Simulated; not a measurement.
A set of 12 reactions (group exchange), with CCSD(T)/CBS values in kJ/mol:

| reaction | ΔE |
| --- | --- |
| `NCO[SiH](O)F` + `CI` → `O[SiH](F)I` + `COCN` | 71.4 |
| `[SiH3][SiH2][SeH]` + `C[SiH2]N` → `C[SiH](N)[SeH]` + `[SiH3][SiH3]` | -13.1 |
| `[NH2][AlH][NH2]` + `[CH3][GeH3]` → `[NH2][AlH][CH2][GeH3]` + NH₃ | 76.6 |
| `O=C(O)O[SiH2][SiH3]` + `C#CC` → `C#CC[SiH3]` + `O=C(O)O[SiH3]` | 4.5 |
| `[AlH2][SiH2]C[SiH3]` + CH₃NH₂ → `NC[SiH2][AlH2]` + `C[SiH3]` | 27.3 |
| `CB(S)S` + `C[NH][GaH2]` → `CC[NH][GaH2]` + `SBS` | 35.4 |
| `C#[C][AlH][OH]` + `C=COCCCC` → `C=C[O][AlH][OH]` + `C#CCCCC` | -120.4 |
| `NC1=CN1` + `[OH][GeH3]` → `[OH][GeH2][C]1=CN1` + NH₃ | -55.4 |
| `[OH][W]([OH])([Cl])([Cl])([Cl])[Cl]` + `FC1=CCC1F` → `[OH][W]([OH])([F])([Cl])([Cl])[Cl]` + `FC1=CCC1Cl` | -31.5 |
| `O[SiH2][SiH2][SeH]` + `C=CF` → `C=C(F)[SiH2][SeH]` + `O[SiH3]` | 3.8 |
| `CN([SiH3])[SiH](O)O` + `C/C=C/N` → `C/C([SiH3])=C\N` + `CN[SiH](O)O` | 37.6 |
| `O=C(O)[TeH]` + `C=CC` → `C=CC[TeH]` + `O=CO` | 9.5 |

Calculated with an electronic-structure code (gas phase, PBE0-D4/def2-TZVP geometries, no zero-point term in ΔE). CCSD(T)/CBS adds triple-zeta CCSD(T) − MP2 to the extrapolated MP2 energy (def2 sets, frozen cores). This one scheme is used for every species. Double bonds are as drawn, so ΔE can hold a change between cis and trans. Functionals use def2-TZVPP. B3LYP here is the variant with VWN-RPA as its local correlation; programs differ in this. def2 core potentials past Kr. For Ga, Ge, I, Se, Te, W outer-core shells are correlated without core-valence functions, which leaves a few kJ/mol of doubt a bond. Scalar relativity is left out up to krypton. Each species was taken in one conformer, which may not be the lowest.

Question: Give the mean, mean absolute and largest difference (level minus CCSD(T)/CBS, kJ/mol) for: PBE-D4, r2SCAN-D4, B3LYP-D4, ωB97X-V, r2SCAN, PBE0, HF/def2-TZVPP, MP2/def2-TZVPP, SCS-MP2/def2-TZVPP, CCSD/def2-TZVPP, CCSD(T)/def2-TZVPP, MP2/def2-QZVPP, HF/CBS(def2), CCSD/CBS(def2). (An estimate is asked.)

Answer: The calculation gave: 
```csv
level,mean,mean absolute,largest
PBE-D4,3.7,9.2,28.7
r2SCAN-D4,3.4,6.4,25.1
B3LYP-D4,2.2,4.4,22.4
ωB97X-V,0.8,4.7,18.4
r2SCAN,3.3,6.5,25.9
PBE0,2.7,6.7,27.6
HF/def2-TZVPP,-1.4,8.8,-21.9
MP2/def2-TZVPP,-1.3,2.8,-9.0
SCS-MP2/def2-TZVPP,-1.5,3.6,-9.6
CCSD/def2-TZVPP,-0.6,2.3,-4.8
CCSD(T)/def2-TZVPP,0.0,1.3,3.4
MP2/def2-QZVPP,-1.3,3.1,-8.7
HF/CBS(def2),-1.4,9.5,-21.8
CCSD/CBS(def2),-0.6,1.6,-3.4
```

The largest T1 diagnostic in the set is 0.023, for `[OH][W]([OH])([Cl])([Cl])([Cl])[Cl]` (customary mark 0.02).

CCSD(T)/CBS is a level of theory with its own doubt, and the functionals carry their triple-zeta basis error, so these figures describe this set and don't rank the functionals.

Wall-clock times of runs on species here (4 to 19 atoms): PBE0-D4/def2-TZVPP single point (47 runs), 0.4 to 14 s each on 2 to 4 threads, plus one NVIDIA H100 GPU for 6 of the runs; r2SCAN-D4/def2-TZVPP single point (47 runs), 0.75 to 10 s each on 2 to 4 threads, plus one NVIDIA H100 GPU for 6 of the runs; PBE0-D4/def2-TZVP relaxation (47 runs), 2.2 s to 3.4 min each on 2 to 4 threads, plus one NVIDIA H100 GPU for 6 of the runs; PBE0-D4/def2-TZVP vibrational analysis (30 runs), 7.5 s to 5.7 min each on 2 to 4 threads, plus one NVIDIA H100 GPU for 2 of the runs. They ran on various AMD EPYC, Arm Neoverse and Intel Xeon processors (where recorded). Some hosts and some GPUs were shared with other jobs. The program was a development build.
